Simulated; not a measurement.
Species: the potassium ion K+. Configuration: [He] 2s2 2p5 3s2 3p6 4s1 (not the ground configuration).

All-electron calculation, scalar-relativistic Kohn-Sham, PBEsol, spin-polarised, spherical densities, finite nucleus; open shells are filled with parallel spins first; Fermi nuclear charge, rms radius 3.4349 fm. Program: a radial shooting solver on a logarithmic mesh with Libxc functionals.

Energy parts (eV):
| part | energy |
|---|---|
| total | -16061.801 |
| kinetic | 16158.159 |
| electron-nucleus | -37811.853 |
| Hartree | 6434.866 |
| exchange-correlation | -842.972 |

Orbitals (lengths in bohr, moments of r in powers of bohr; <r^-3> diverges for s and p1/2; r(max) is where P^2 peaks):
| orbital | occ. | eigenvalue (eV) | <r> | <r^-3> | r(max) |
|---|---|---|---|---|---|
| 1s up | 1 | -3579.397 | 0.08111 | - | 0.05307 |
| 1s down | 1 | -3576.713 | 0.08105 | - | 0.05305 |
| 2s up | 1 | -396.1526 | 0.3806 | - | 0.3147 |
| 2s down | 1 | -391.6039 | 0.3817 | - | 0.3152 |
| 2p up | 3 | -326.4831 | 0.3408 | 163.0 | 0.2580 |
| 2p down | 2 | -321.2451 | 0.3424 | 161.9 | 0.2587 |
| 3s up | 1 | -52.0536 | 1.188 | - | 1.024 |
| 3s down | 1 | -51.5446 | 1.191 | - | 1.029 |
| 3p up | 3 | -34.6131 | 1.288 | 18.23 | 1.068 |
| 3p down | 3 | -34.0894 | 1.292 | 18.08 | 1.075 |
| 3d up | 0 | -9.6467 | 1.837 | 1.160 | 1.186 |
| 3d down | 0 | -9.0789 | 1.780 | 1.170 | 1.195 |
| 4s up | 1 | -9.2083 | 3.627 | - | 3.218 |
| 4p up | 0 | -6.2622 | 4.336 | 1.567 | 3.785 |

The highest occupied level is 4s up at -9.208 eV. The configuration is held as typed, so some empty levels lie below it. Summed over all electrons, <r^2> = 30.96 bohr^2, which gives a Langevin (diamagnetic) susceptibility term of -24.5 x 10^-6 cm^3/mol. The electron density at the nucleus is 5226 e/bohr^3 (large components only). The density falls to 0.001 e/bohr^3 at r = 4.33 bohr. Spin moment in Bohr magnetons: 2.

Timing: the run behind this took 0.19 s of wall time on one thread (processor not recorded).
